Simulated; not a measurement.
A set of 12 reactions (redistribution), with CCSD(T)/CBS values in kJ/mol:

```
                                                                                   reaction      ΔE
              `B[SiH2][SiH2]O` + `C[CH]1[NH][AlH]1` → `B[SiH2][CH]1[NH][AlH]1` + `C[SiH2]O`   -42.7
                            `CN([SiH3])[SiH2]O` + `COBCl` → `CN([SiH3])[SiH3]` + `COB(O)Cl`   -13.7
                                      `FBOC[SiH3]` + `CC(C)BCl` → `CC([SiH3])BCl` + `CCOBF`   -39.7
  `[SiH3]OB(S)Cl` + `[OH][In]([OH])[O][SiH3]` → `[SiH3]OB(S)O[SiH3]` + `[OH][In]([OH])[Cl]`  -107.0
                 `[OH][AlH][Cl]` + `CN[SiH2][SiH2]N` → `C[NH][AlH][OH]` + `N[SiH2][SiH2]Cl`    24.5
              `C=N[Si](O)(F)Cl` + `O[SiH2][SiH2]Br` → `O[Si](F)(Cl)Br` + `C=N[SiH2][SiH2]O`    26.8
          `[OH][AlH][Cl]` + `C=C[Si](F)(F)[SiH3]` → `C=[CH][AlH][Cl]` + `O[Si](F)(F)[SiH3]`    19.1
`COB(N)S` + `[CH3][Zr]([OH])([Cl])[O][SiH3]` → `NB(S)O[SiH3]` + `C[O][Zr]([CH3])([OH])[Cl]`    11.2
          `N[SiH](F)CCl` + `[F][GeH]([Cl])[GeH3]` → `N[SiH](Cl)CCl` + `[F][GeH]([F])[GeH3]`    52.9
        `C[N](C)[Hf]([F])([SH])[Cl]` + `F[SiH3]` → `[F][Hf]([F])([SH])[Cl]` + `CN(C)[SiH3]`    -3.9
                              `N[SiH](F)P` + `B/C=C/[SiH3]` → `B/C=C\[SiH](N)F` + `[SiH3]P`     1.5
                                                    `NBBF` + `CN(C)BF` → `CN(C)BN` + `FBBF`    60.6
```

Calculated with an electronic-structure code (gas phase, PBE0-D4/def2-TZVP geometries, no zero-point term in ΔE). CBS: MP2 limit from def2 TZ/QZ plus the TZ coupled-cluster correction, frozen cores. This one scheme is used for every species. Double bonds are as drawn, so ΔE can hold a change between cis and trans. DFT in def2-TZVPP. B3LYP here is the variant with VWN-RPA as its local correlation; programs differ in this. Elements past krypton have def2 core potentials. For Br, Ge, Hf, In, Zr outer-core shells are correlated without core-valence functions, which leaves a few kJ/mol of doubt a bond. Scalar relativity is left out up to krypton. Each species was taken in one conformer, which may not be the lowest.

Q: Give the mean, mean absolute and largest difference (level minus CCSD(T)/CBS, kJ/mol) for: PBE-D4, PBE0-D4, B3LYP-D4, ωB97X-V, PBE, r2SCAN, PBE0, B3LYP, MP2/def2-TZVPP, CCSD(T)/def2-TZVPP, HF/def2-QZVPP, MP2/def2-QZVPP, HF/CBS(def2), MP2/CBS(def2). (Estimate.)

A: Computed: 
```json
{"level": "PBE-D4", "mean": "-1.4", "mean absolute": "5.0", "largest": "16.4"}
{"level": "PBE0-D4", "mean": "-2.1", "mean absolute": "4.2", "largest": "-12.0"}
{"level": "B3LYP-D4", "mean": "-2.1", "mean absolute": "3.4", "largest": "-12.0"}
{"level": "ωB97X-V", "mean": "-2.1", "mean absolute": "3.3", "largest": "-14.1"}
{"level": "PBE", "mean": "-0.9", "mean absolute": "5.4", "largest": "17.9"}
{"level": "r2SCAN", "mean": "-1.6", "mean absolute": "3.4", "largest": "-12.0"}
{"level": "PBE0", "mean": "-1.7", "mean absolute": "4.0", "largest": "-14.7"}
{"level": "B3LYP", "mean": "-1.2", "mean absolute": "3.6", "largest": "-13.6"}
{"level": "MP2/def2-TZVPP", "mean": "-0.1", "mean absolute": "2.6", "largest": "8.3"}
{"level": "CCSD(T)/def2-TZVPP", "mean": "0.1", "mean absolute": "1.3", "largest": "-2.7"}
{"level": "HF/def2-QZVPP", "mean": "-3.2", "mean absolute": "7.7", "largest": "-29.3"}
{"level": "MP2/def2-QZVPP", "mean": "-0.1", "mean absolute": "2.7", "largest": "-8.0"}
{"level": "HF/CBS(def2)", "mean": "-3.2", "mean absolute": "7.7", "largest": "-29.2"}
{"level": "MP2/CBS(def2)", "mean": "-0.1", "mean absolute": "2.8", "largest": "-8.5"}
```

The largest T1 diagnostic in the set is 0.016, for `[OH][In]([OH])[O][SiH3]` (customary mark 0.02).

CCSD(T)/CBS is a level of theory with its own doubt, and the functionals carry their triple-zeta basis error, so these figures describe this set and don't rank the functionals.

Wall times of runs on species here (5 to 15 atoms): PBE-D4/def2-TZVPP single point (47 runs), 0.65 to 12 s each on 2 to 4 threads, plus one NVIDIA H100 GPU for 7 of the runs; B3LYP-D4/def2-TZVPP single point (47 runs), 0.85 to 15 s each on 2 to 4 threads, plus one NVIDIA H100 GPU for 7 of the runs; wB97X-V/def2-TZVPP single point (47 runs), 2 to 22 s each on 2 to 4 threads, plus one NVIDIA H100 GPU for 7 of the runs; MP2/def2-QZVPP single point (40 runs), 2.4 to 41 s each on 2 to 4 threads, plus one NVIDIA H100 GPU for 9 of the runs; PBE0-D4/def2-TZVP relaxation (47 runs), 2.8 s to 2.1 min each on 2 to 4 threads, plus one NVIDIA H100 GPU for 12 of the runs; PBE0-D4/def2-TZVP vibrational analysis (34 runs), 7.5 s to 3.8 min each on 2 to 4 threads, plus one NVIDIA H100 GPU for 5 of the runs. They ran on various AMD EPYC, Arm Neoverse and Intel Xeon processors (where recorded). Some hosts and some GPUs were shared, and the program was a development build.
